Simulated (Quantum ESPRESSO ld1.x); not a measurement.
Species: U III. Configuration: [Rn] 5f4 (the NIST ground configuration). Calculated with ld1.x of Quantum ESPRESSO 7.5: Dirac Kohn-Sham, PBEsol, spin-unpolarised, spherical densities, point nucleus; open shells fill j = l - 1/2 first.

Radial electron density D(r) = 4 pi r^2 rho(r):

| r (bohr) | D(r) (e/bohr) |
|---|---|
| 0.001139 | 27.51 |
| 0.001326 | 33.28 |
| 0.001531 | 39.65 |
| 0.001782 | 47.39 |
| 0.002058 | 55.73 |
| 0.002396 | 65.56 |
| 0.002768 | 75.76 |
| 0.003222 | 87.24 |
| 0.003721 | 98.49 |
| 0.004332 | 110.3 |
| 0.005003 | 120.7 |
| 0.005824 | 130.3 |
| 0.006726 | 137.3 |
| 0.00783 | 141.7 |
| 0.009043 | 142.7 |
| 0.01053 | 140.5 |
| 0.01216 | 136.0 |
| 0.01415 | 130.3 |
| 0.01635 | 126.0 |
| 0.01903 | 125.3 |
| 0.02198 | 129.9 |
| 0.02558 | 140.8 |
| 0.02955 | 154.8 |
| 0.0344 | 169.2 |
| 0.03972 | 177.3 |
| 0.04625 | 176.1 |
| 0.05341 | 166.0 |
| 0.06218 | 151.9 |
| 0.07181 | 143.9 |
| 0.08359 | 147.6 |
| 0.09654 | 160.5 |
| 0.1124 | 172.0 |
| 0.1298 | 168.5 |
| 0.1511 | 146.7 |
| 0.1745 | 120.8 |
| 0.2032 | 106.5 |
| 0.2346 | 111.2 |
| 0.2731 | 122.7 |
| 0.3154 | 121.5 |
| 0.3672 | 100.9 |
| 0.4241 | 73.38 |
| 0.4937 | 51.33 |
| 0.5702 | 42.11 |
| 0.6638 | 38.78 |
| 0.7666 | 34.67 |
| 0.8924 | 27.48 |
| 1.031 | 20.44 |
| 1.2 | 15.09 |
| 1.386 | 11.91 |
| 1.613 | 9.321 |
| 1.863 | 6.883 |
| 2.169 | 4.392 |
| 2.505 | 2.477 |
| 2.916 | 1.146 |
| 3.368 | 0.4730 |
| 3.92 | 0.1601 |
| 4.528 | 0.05069 |
| 5.271 | 0.01333 |
| 6.087 | 0.003307 |

D(r) has 4 maxima, at r = 0.00883, 0.0420, 0.118, 0.291 bohr, and minima at 0.0180, 0.0741, 0.208 bohr, inside which lie 2.06, 10.88, 30.11 electrons.

Run time: the calculation behind this needed 0.92 s of wall time on one thread (processor not recorded).
